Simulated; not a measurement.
Calculated with an electronic-structure code (gas phase, PBE0-D4/def2-TZVP geometries, no zero-point term in ΔE). CCSD(T)/CBS is the MP2 limit (def2-TZVPP, def2-QZVPP) plus CCSD(T) − MP2 in def2-TZVPP, frozen cores. This one scheme is used for every species. DFT in def2-TZVPP. For Ge outer-core shells are correlated without core-valence functions, which leaves a few kJ/mol of doubt a bond. Scalar relativity is left out up to krypton. One conformer a species, not always the lowest.

Consider the formal exchange of groups at a Ge–Al bond: `[F][GeH]([AlH2])[SiH3]` + fluoromethane → `F[CH2][GeH]([F])[SiH3]` + `[AlH3]`.

`[F][GeH]([AlH2])[SiH3]`:

Cartesian coordinates in Å:
```
F -1.122 -0.371 -2.003
Ge 0.182 -0.240 -0.819
Al 0.731 2.175 -0.550
Si -0.617 -1.410 1.111
H 1.337 -1.067 -1.439
H 1.932 2.563 0.412
H -0.120 3.284 -1.291
H -1.012 -2.799 0.765
H 0.473 -1.441 2.124
H -1.784 -0.694 1.690
```

`CF`:

Cartesian coordinates in Å:
```
C 0.031 -0.018 0.049
F -0.668 0.393 -1.063
H -0.399 -0.953 0.416
H -0.041 0.751 0.821
H 1.077 -0.173 -0.224
```

`F[CH2][GeH]([F])[SiH3]`:

Cartesian coordinates in Å:
```
F -1.433 0.657 1.640
C -0.322 -0.166 1.765
Ge 0.167 -0.855 -0.024
F 1.833 -1.369 0.169
Si 0.115 0.846 -1.697
H 0.507 0.419 2.172
H -0.564 -0.973 2.461
H -0.610 -2.139 -0.373
H -1.298 1.215 -1.967
H 0.743 0.332 -2.940
H 0.861 2.033 -1.207
```

`[AlH3]`:

Z-matrix (Å, degrees):
```
Al
H 1 1.586
H 1 1.586 2 120.0
H 1 1.586 2 120.0 3 -179.9
```

| species | PBE energy (Eh) |
| --- | --- |
| `[F][GeH]([AlH2])[SiH3]` | -2711.74510 |
| `CF` | -139.64757 |
| `F[CH2][GeH]([F])[SiH3]` | -2607.31761 |
| `[AlH3]` | -244.05104 |

Task: Work out ΔE.

Result: ΔE = (-2607.31761) + (-244.05104) − (-2711.74510) − (-139.64757) = 0.02402 Eh = +63.1 kJ/mol. CCSD(T)/CBS gives +55.2 kJ/mol.

Largest T1 diagnostic among the species: 0.013.

Wall times of runs on species here (4 to 11 atoms): PBE0-D4/def2-TZVPP single point (4 runs), 0.35 to 6 s each on 2 to 4 threads; PBE0-D4/def2-TZVP vibrational analysis (2 runs), 6 to 7.5 s each on 2 threads; CCSD(T)/def2-QZVPP single point (2 runs), 4.9 to 16 s each on 2 threads; PBE0-D4/def2-TZVP relaxation (4 runs), 1.1 to 37 s each on 2 to 4 threads, plus one NVIDIA H100 GPU for one of the runs. They ran on AMD EPYC 7R13 or Arm Neoverse V1 (where recorded). Some hosts and some GPUs were shared, and the program was a development build.
